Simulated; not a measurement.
Reactions of F₂Si, SMILES `F[Si]F`.

Isolated molecules relaxed with PBE0-D4/def2-TZVP; ΔE leaves out vibrations. CCSD(T)/CBS adds triple-zeta CCSD(T) − MP2 to the extrapolated MP2 energy (def2 sets, frozen cores). Small cases extrapolate CCSD(T) itself. Functionals use def2-TZVPP. No spin–orbit coupling; open shells (•) take unrestricted orbitals. Spin–orbit coupling would lower the free atoms: a little for F, Si. Bonds to Br are less sure, by a few kJ/mol each and by 10 to 20 or more in all where they break to atoms, as the def2 sets lack core-valence functions. Scalar relativity is left out up to krypton. One conformer a species, not always the lowest.

| reaction | CCSD(T)/CBS(def2) (kcal/mol) |
| --- | --- |
| `F[Si]F` + HBr → `F[Si]Br` + H–F | 12.2 |
| `F[Si]F` + NH₃ → `N[Si]F` + H–F | ? |
| `F[Si]F` → 2 F• + Si• | 298.8 |
| `F[Si]F` + silanol → `F[Si]O[SiH3]` + H–F | ? |
| `F[Si]F` + CH₃OH → `CO[Si]F` + H–F | 6.4 |
| `F[Si]F` + H₂O → `O[Si]F` + H–F | 8.0 |
| `F[Si]F` + `[SiH3]N[SiH3]` → `F[Si]N([SiH3])[SiH3]` + H–F | 15.5 |
| `F[Si]F` + H₂ → `F[SiH]` + H–F | 46.3 |

Q: Fill in the missing values. (An estimate is asked.)

A: The calculation gave: `F[Si]F` + NH₃ → `N[Si]F` + H–F: +17.0 kcal/mol; `F[Si]F` + silanol → `F[Si]O[SiH3]` + H–F: +4.2 kcal/mol.

Largest T1 diagnostic: 0.015, for `F[SiH]`.

Extrapolated directly: `F[Si]F` + NH₃ → `N[Si]F` + H–F; `F[Si]F` → 2 F• + Si•; `F[Si]F` + H₂O → `O[Si]F` + H–F; `F[Si]F` + H₂ → `F[SiH]` + H–F.

Wall-clock times of runs on species here (2 to 11 atoms): PBE0-D4/def2-TZVPP single point (16 runs), 0.05 to 4.3 s each; PBE0-D4/def2-TZVP vibrational analysis (16 runs), 0.15 s to 2.8 min each. They ran on 2 to 4 threads of various AMD EPYC and Arm Neoverse processors (where recorded). Some hosts were shared with other jobs. The program was a development build.
